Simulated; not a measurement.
Effect of the nuclear size on the thorium ion Th+, [Rn] 6d1 7s2. Calculated with a radial shooting solver on a logarithmic mesh with Libxc functionals: Dirac Kohn-Sham, relativistic LDA (MacDonald-Vosko exchange, VWN5 correlation), spin-unpolarised, spherical densities, finite nucleus; open shells fill j = l - 1/2 first; Fermi nuclear charge, rms radius 5.7848 fm. The rms radius is varied about that value; shifts are against it.

[
 {"rms radius (fm)": "4.7667", "total energy shift (eV)": "-96.6", "density at nucleus (e/bohr^3)": "5.688e+06", "1s1/2 shift (meV)": "-37400", "2s1/2 shift (meV)": "-6170", "6s1/2 shift (meV)": "-16.9", "6p1/2 shift (meV)": "1.80", "7s1/2 shift (meV)": "-1.97", "6d3/2 shift (meV)": "1.83", "7p1/2 (empty) shift (meV)": "0.755"},
 {"rms radius (fm)": "5.5534", "total energy shift (eV)": "-22.7", "density at nucleus (e/bohr^3)": "5.24e+06", "1s1/2 shift (meV)": "-8800", "2s1/2 shift (meV)": "-1450", "6s1/2 shift (meV)": "-3.96", "6p1/2 shift (meV)": "0.423", "7s1/2 shift (meV)": "-0.464", "6d3/2 shift (meV)": "0.431", "7p1/2 (empty) shift (meV)": "0.177"},
 {"rms radius (fm)": "5.7848", "total energy shift (eV)": "0", "density at nucleus (e/bohr^3)": "5.127e+06", "1s1/2 shift (meV)": "0.000", "2s1/2 shift (meV)": "0.000", "6s1/2 shift (meV)": "0.000", "6p1/2 shift (meV)": "0.000", "7s1/2 shift (meV)": "0.000", "6d3/2 shift (meV)": "0.000", "7p1/2 (empty) shift (meV)": "0.000"},
 {"rms radius (fm)": "6.1435", "total energy shift (eV)": "36.1", "density at nucleus (e/bohr^3)": "4.963e+06", "1s1/2 shift (meV)": "14000", "2s1/2 shift (meV)": "2300", "6s1/2 shift (meV)": "6.29", "6p1/2 shift (meV)": "-0.671", "7s1/2 shift (meV)": "0.736", "6d3/2 shift (meV)": "-0.684", "7p1/2 (empty) shift (meV)": "-0.281"},
 {"rms radius (fm)": "6.8781", "total energy shift (eV)": "113", "density at nucleus (e/bohr^3)": "4.67e+06", "1s1/2 shift (meV)": "43800", "2s1/2 shift (meV)": "7200", "6s1/2 shift (meV)": "19.7", "6p1/2 shift (meV)": "-2.10", "7s1/2 shift (meV)": "2.31", "6d3/2 shift (meV)": "-2.14", "7p1/2 (empty) shift (meV)": "-0.881"}
]

Slopes of the eigenvalues against <r^2> in GHz/fm^2, as finite differences over the two radii next to the reference (eigenvalue slopes, not the field-shift constants of lines): 1s1/2 798000, 2s1/2 131000, 6s1/2 359, 6p1/2 -38.3, 7s1/2 42.1, 6d3/2 -39.1, 7p1/2 (empty) -16.1.

Run times: 5 timed runs behind this took 0.18 to 0.2 s of wall time each (median 0.18 s), on one thread of AMD EPYC 7R43. The hosts were shared with other jobs.
